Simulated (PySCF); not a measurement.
Q: What does the PBE0-D3(BJ)/def2-TZVP structure of `O=[N+]([O-])c1ccc(Cl)cc1` look like in three dimensions?

A: 
```
atom  x, y, z in Å
O1    -2.801    1.209   -0.657
N2    -2.248    0.135   -0.750
O3    -2.754   -0.873   -1.194
C4    -0.861    0.048   -0.290
C5    -0.251    1.181    0.219
C6     1.059    1.098    0.653
C7     1.729   -0.115    0.568
Cl8    3.359   -0.218    1.108
C9     1.109   -1.248    0.056
C10   -0.201   -1.165   -0.379
H11   -0.805    2.108    0.270
H12    1.564    1.966    1.056
H13    1.652   -2.181    0.000
H14   -0.716   -2.025   -0.784
```

Any rigid rotation of these coordinates is as good. Atoms count from 1 in this order. Of the pairs four or more bonds apart, O3···H14 is among the closest relative to their van der Waals radii: 2.38 Å, 87 % of the sum of Bondi's values. The 10 heavy atoms lie in one plane (0.001 Å rms). The 6-membered ring C4–C5–C6–C7–C9–C10 has internal angles of 119.0° to 122.0° (sum 720°, against 720° for a flat polygon); it is planar, 0.00 Å rms from its mean plane, widest ring torsion 0°. N2 (nitro nitrogen) is planar (angles 125.1°, 117.5° and 117.5°, sum 360.0°, 0.00 Å off the plane of its three neighbours).

Bonds between heavy atoms (Å): O1=N2 1.212, N2–O3 1.212, N2–C4 1.464, C4–C5 1.384, C5–C6 1.382, C6–C7 1.389, C7–Cl8 1.720, C7–C9 1.389, C9–C10 1.382, C4–C10 1.384.

The calculation used PBE0-D3(BJ)/def2-TZVP geometry optimisation, gas phase in PySCF.

Point group: C2v (tolerance 0.08 Å). PBE0-D3(BJ)/def2-TZVP frequencies: not computed here.

The PBE0-D3(BJ)/def2-TZVP geometry optimisation behind this (14 atoms in its input) took 19 min (wall time) on 2 threads of AMD EPYC, with a peak memory of 2.7 GiB. The host was shared with other jobs.
